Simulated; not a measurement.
Correlation energies from several functionals, in hartree. Species: No [Rn] 5f14 7s2; Cd [Kr] 4d10 5s2; In+ [Kr] 4d10 5s2. Method: non-relativistic Kohn-Sham, exchange-only PBE, spin-polarised, spherical densities, point nucleus; computed with a radial shooting solver on a logarithmic mesh with Libxc functionals. Every spin shell is full or empty, so the densities are truly spherical. Functionals are evaluated on that one density, not self-consistently.

functional       No       Cd      In+
PW92        -10.970  -4.5483  -4.6134
VWN5        -11.013  -4.5681  -4.6336
PZ          -10.984  -4.5465  -4.6117
Wigner      -5.5262  -2.5589  -2.5708
PBEsol      -7.3589  -2.8677  -2.9054
PW91        -7.0689  -2.7345  -2.7734
AM05        -10.391  -4.2325  -4.2958
OP (B88)    -5.5633  -2.3482  -2.3784

Cost: 3 timed runs behind this took 0.15 to 0.25 s of wall time each, on one thread (processor not recorded).
